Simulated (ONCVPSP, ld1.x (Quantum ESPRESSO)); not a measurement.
# Pseudopotentials across the periodic table

Generated with ld1.x 7.5 (TM, RRKJ, ultrasoft, PAW), atompaw 4.2 or ONCVPSP 4.0.1. The cutoff is in Ry: for ld1.x and atompaw files where the sum of valence levels is converged to 10 mRy in a Bessel basis, for ONCV files where the hardest occupied wave has 1 mHa per electron of residual kinetic energy. The error is the largest all-electron minus pseudo excitation energy over each file’s own four to seven test configurations (ionisations up to +4, promotions, holes and added fractions of an electron), all of which were solved. The labels leave out finer settings (local radius, basis sizes, second energies), which also bear on the numbers. Spin-polarised tests are not counted. The rows are a selection from randomly drawn settings: files with unsolved tests, undetermined cutoffs or missed reference levels are left out.

A true bound ghost makes a file unfit for plane-wave use even where its test errors are small: the radial tests pick states by their node count and pass the ghost by.

```tsv
element	potential	cutoff (Ry)	largest error (meV)	bound ghosts
F	ONCV, LDA (Perdew-Zunger), scalar-relativistic, rc 0.70/0.95/0.75 (spd), local smoothed, core correction yes, reference 2s2 2p3, qcut 8/12.6/12.8, projectors 2/2/3	497	+80	none
Zn	ONCV, PBEsol, scalar-relativistic, rc 1.95/1.90/0.80 (spd), local smoothed, core correction yes, reference 3d10 4s2, qcut 2.8/4.4/18.9, projectors 2/2/2	296	-163	s, p
Ga	ONCV, PBE, fully relativistic, rc 0.95/1.05/1.25 (spd), local smoothed, core correction yes, reference 3s2 3p6 3d10 4s1, qcut 13.6/11.5/15.1, projectors 2/2/2	168	+1.7	none
La	ONCV, PBEsol, scalar-relativistic, rc 2.95/2.15/4.00/4.35 (spdf), local smoothed, core correction yes, reference 5s2 5p6 5d1 6s2, qcut 4.2/6.2/4/2.4, projectors 3/1/2/2	28	-29	none
Th	ONCV, PBEsol, scalar-relativistic, rc 2.30/3.00/4.00/3.35 (spdf), local smoothed, core correction yes, reference 6s2 6p6 6d2 7s1.75, qcut 5.1/4.1/4.3/3.3, projectors 2/1/1/2	20	+713	none
```

**Question.** Fill in the row for N: TM, PBE, non-relativistic, rc 0.65/2.15/2.00 (spd), local smoothed, core correction yes, reference 2s2 2p0.

**Answer.** cutoff 180 Ry, largest error +2559 meV, bound ghosts: none.

**Question.** Fill in the row for Ra: ONCV, PBE, scalar-relativistic, rc 2.95/2.55/2.45 (spd), local smoothed, core correction no, reference 6s2 6p6, qcut 4.9/4.8/4.3, projectors 2/2/2.

**Answer.** cutoff 16 Ry, largest error +3.1 meV, bound ghosts: none.

**Question.** Fill in the row for Gd: ONCV, PBE, non-relativistic, rc 2.75/2.00/2.30/0.75 (spdf), local smoothed, core correction yes, reference 4f7 5s2 5p6 5d1 6s2, qcut 5.7/5.5/4.2/27.2, projectors 2/2/3/2.

**Answer.** cutoff 510 Ry, largest error -158 meV, bound ghosts: s, p, d.

Cost: 8 timed runs behind this took 1.5 to 8.2 s of wall time each (median 5.4 s), on one thread (processor not recorded).
